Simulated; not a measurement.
Reactions of CH$_{6}$SSeSi (`CS[SiH2][SeH]`).

Calculated with an electronic-structure code (gas phase, PBE0-D4/def2-TZVP geometries, no zero-point term in ΔE). CBS: MP2 limit from def2 TZ/QZ plus the TZ coupled-cluster correction, frozen cores. This one scheme is used for every species. Double bonds are as drawn, so ΔE can hold a change between cis and trans. DFT in def2-TZVPP. For Se outer-core shells are correlated without core-valence functions, which leaves a few kJ/mol of doubt a bond. Scalar relativity is left out up to krypton. Each species was taken in one conformer, which may not be the lowest.

| reaction | ωB97M-V (kJ/mol) | r2SCAN-D4 (kJ/mol) | B2PLYP (kJ/mol) |
| --- | --- | --- | --- |
| `CS[SiH2][SeH]` + CH₃OH → `OC[SiH2][SeH]` + CH₃SH | 75 | 81 | 76 |
| `CS[SiH2][SeH]` + `[SiH3]B1CN1` → `[SiH3]B1NC1[SeH]` + `CS[SiH3]` | 100 | 100 | 96 |
| `CS[SiH2][SeH]` + `CCl` → `ClC[SiH2][SeH]` + CH₃SH | 65 | 69 | 65 |
| `CS[SiH2][SeH]` + `OB([SiH3])Cl` → `[SiH3]B(Cl)[SeH]` + `CS[SiH2]O` | 31 | 27 | 26 |
| `CS[SiH2][SeH]` + `[SiH3]C1O[SiH2]1` → `[SeH]C1O[SiH2]1` + `CS[SiH2][SiH3]` | 106 | 98 | 99 |
| `CS[SiH2][SeH]` + `C/C=C(\F)CS` → `SC[SiH2][SeH]` + `C/C=C(\F)SC` | 74 | 75 | 75 |
| `CS[SiH2][SeH]` + `P[SeH]` → `P[Se][SiH2][SeH]` + CH₃SH | -3 | -2 | -4 |
| `CS[SiH2][SeH]` + `O[SiH2][SiH](O)S` → `O[SiH2][SiH2][SeH]` + `CS[SiH](O)S` | -14 | -16 | -13 |
| `CS[SiH2][SeH]` + disiloxane → `CS[SiH2]O[SiH3]` + `[SiH3][SeH]` | -9 | -9 | -7 |
| `CS[SiH2][SeH]` + `[NH2][Al]([F])[PH]O` → `OP[SiH2][SeH]` + `C[S][Al]([NH2])[F]` | -25 | -28 | -26 |

Give the CCSD(T)/CBS values in the same order. (Best estimate.)

The program gave: 79, 100, 67, 24, 103, 76, -6, -14, -8, -26 kJ/mol.

Largest T1 diagnostic: 0.014, for `[SiH3]C1O[SiH2]1`.

Wall times of runs on species here (5 to 13 atoms): PBE0-D4/def2-TZVPP single point (29 runs), 0.35 to 19 s each on 2 to 4 threads, plus one NVIDIA H100 GPU for 2 of the runs; PBE0-D4/def2-TZVP vibrational analysis (17 runs), 7.5 s to 7.7 min each on 2 to 4 threads. They ran on various AMD EPYC, Arm Neoverse and Intel Xeon processors (where recorded). Some hosts and some GPUs were shared, so the times are rough. The program was a development build.
